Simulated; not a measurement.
Reactions of C₂H₇AlO (`CO[CH2][AlH2]`).

Calculated with an electronic-structure code (gas phase, PBE0-D4/def2-TZVP geometries, no zero-point term in ΔE). CCSD(T)/CBS adds triple-zeta CCSD(T) − MP2 to the extrapolated MP2 energy (def2 sets, frozen cores). This one scheme is used for every species. Elements past krypton have def2 core potentials. For I outer-core shells are correlated without core-valence functions, which leaves a few kJ/mol of doubt a bond. Each species was taken in one conformer, which may not be the lowest. Close contacts that the SMILES don't draw, and that count in the energies: Al···S 2.49 Å in `CSC[CH2][AlH2]`.

Order these by ΔE at CCSD(T)/CBS, lowest first. (An estimate is asked.)
A. `CO[CH2][AlH2]` + HI → `[AlH2][I]` + dimethyl ether
B. `CO[CH2][AlH2]` + `[SiH3]SS` → `[AlH2][S][SiH3]` + `COCS`
C. `CO[CH2][AlH2]` + CH₃SH → `COCSC` + `[AlH3]`
D. `CO[CH2][AlH2]` + `N=C[SiH3]` → `[AlH2]/[N]=C\[SiH3]` + dimethyl ether
E. `CO[CH2][AlH2]` + `NCF` → `FC[NH][AlH2]` + dimethyl ether
F. `CO[CH2][AlH2]` + `CCCCSC` → `CSC[CH2][AlH2]` + `CCCOC`

A (-181.4 kJ/mol), B (-154.4 kJ/mol), E (-114.1 kJ/mol), D (-102.5 kJ/mol), F (-63.5 kJ/mol), C (+7.1 kJ/mol).

Largest T1 diagnostic: 0.015, for `[AlH2]/[N]=C\[SiH3]`.

Wall-clock times of runs on species here: PBE0-D4/def2-TZVP vibrational analysis (14 runs), 3.6 s to 3.6 min each. They ran on 2 to 4 threads of various Arm Neoverse and Intel Xeon processors (where recorded). Some shared hosts; development build.
